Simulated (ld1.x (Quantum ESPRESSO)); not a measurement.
## Pseudopotential generation for Np: TM, PBE, scalar-relativistic.

Input for ld1.x (Quantum ESPRESSO) 7.5:

```
&input
   title='Np', zed=93., rel=1, dft='PBE', iswitch=3,
   config='[Rn] 5f3 6d2 7s2 7p0',
   nld=4, rlderiv=4.45, eminld=-6.0, emaxld=5.0, deld=0.02
 /
 &inputp
   pseudotype=2, tm=.true., lloc=2,
   nlcc=.false.,
   file_pseudopw='Np.UPF', file_wfcaegen='ae.wfc', file_wfcncgen='nc.wfc', file_beta='beta', file_chi='chi'
 /
4
6S  1  0   2.00   0.00  1.50  1.50  0.0
6P  2  1   6.00   0.00  2.90  2.90  0.0
5F  4  3   3.00   0.00  1.50  1.50  0.0
6D  3  2   2.00   0.00  4.10  4.10  0.0
 &test
   configts(1)='5f3 6s2 6p6 6d2 7s2 7p0'
 /
```

Command:

```bash
ld1.x < Np.in > Np.out
```

Resulting log (shortened: banner, matrices, multipoles, cross overlaps and the repeated all-electron block are left out):

```
[... start of the log left out ...]

     Computing logarithmic derivative in   4.47573
     Computing the partial wave expansion
     R is outside the sphere for l=    0 j= 0.00
     R is outside the sphere for l=    1 j= 0.00
       no projector for channel:   2
     R is outside the sphere for l=    3 j= 0.00

     ---------------------- Testing the pseudopotential ----------------------

     Np
     scalar relativistic calculation

     atomic number is 93.00   valence charge is 15.00
     dft =PBE   lsd =0 sic =0 latt =0  beta=0.20 tr2=1.0E-14
     mesh =1293 r(mesh) = 101.23054 xmin = -7.00 dx = 0.01250

     n l     nl             e AE (Ry)        e PS (Ry)    De AE-PS (Ry)
     4 3     5F   1( 3.00)       -0.55002       -0.00446       -0.54557  !
     1 0     6S   1( 2.00)       -3.88417       -6.45974        2.57557  !
     2 1     6P   1( 6.00)       -1.92139       -0.08071       -1.84068  !
     3 2     6D   1( 2.00)       -0.22538       -0.00672       -0.21866  !
     2 0     7S   1( 2.00)       -0.34369       -0.00362       -0.34008  !
     3 1     7P   1( 0.00)       -0.08892       -0.08892        0.00000

     eps = 7.3E-01  iter =201

     Etot =  -57534.418223 Ry,  -28767.209111 Ha, -782795.638348 eV
     Etotps =   -14.239996 Ry,      -7.119998 Ha,    -193.745020 eV

     Ekin =       5.920060 Ry,       2.960030 Ha,      80.546520 eV
     Encl =     -20.433116 Ry,     -10.216558 Ha,    -278.006702 eV
     Ehrt =       1.015061 Ry,       0.507531 Ha,      13.810613 eV
     Ecxc =      -0.742002 Ry,      -0.371001 Ha,     -10.095451 eV

     ---------------------- End of pseudopotential test ----------------------
```

The run took about 3.1 s on one core of a shared server CPU.
